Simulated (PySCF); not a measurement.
Method: ωB97X-D3(BJ)/def2-TZVP // B3LYP-D3(BJ)/def2-SVP (PySCF). All species are isolated molecules in the gas phase. One relaxed conformer stands for a flexible species; it need not be the lowest. Excitations are Tamm–Dancoff values on a coarser integration grid. The basis has no diffuse functions, so Rydberg states are missing or too high.

Reference species (SMILES): `C[N](C)[In]([CH3])[CH3]` (C–N–In–C torsion 180°) (neutral, multiplicity 1).

```
Property              Result
-------------------  -------
T1 excitation (TDA)  4.01 eV
HOMO–LUMO gap        8.96 eV
```

Changed species: `[CH3][In]([CH3])[CH3]` (0 of 3 CH3 replaced by N(CH3)2; the reference has 1 of 3 CH3 replaced by N(CH3)2).

Question: Give the shifts of the T1 excitation (TDA) and HOMO–LUMO gap.

Answer: the T1 excitation (TDA) increases by 0.78 eV, to 4.79 eV; the HOMO–LUMO gap increases by 1.15 eV, to 10.11 eV.
